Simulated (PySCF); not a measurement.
The PySCF input:
```python
from pyscf import gto, scf

mol = gto.M(
    atom='''
C    -1.758308    0.071954   -0.715236
C    -0.681476    0.273335    0.140133
F    -0.734499    1.107311    1.167724
C     0.587208   -0.315458   -0.095268
F     0.844760   -1.124624   -1.071716
F     1.649898   -0.128058    0.691168
H    -1.677792   -0.516739   -1.545799
H    -2.674618    0.563706   -0.478500
''',
    basis='6-31g',
    charge=1,
    spin=0,
    verbose=3,
)

mf = scf.RHF(mol)
mf.kernel()
g = mf.nuc_grad_method()
grad = g.kernel()
```

Question: What is the computed HOMO-LUMO gap (HF/6-31G, gradient in PySCF)?

Answer: 11.18 eV

Question: What total energy does HF/6-31G, gradient give?

Answer: -412.551674 Ha

Question: Give the Mulliken (on the basis functions themselves) charges in atom order at the level HF/6-31G, gradient.

Answer: C1 -0.10, C2 0.30, F3 -0.34, C4 1.01, F5 -0.26, F6 -0.26, H7 0.31, H8 0.34
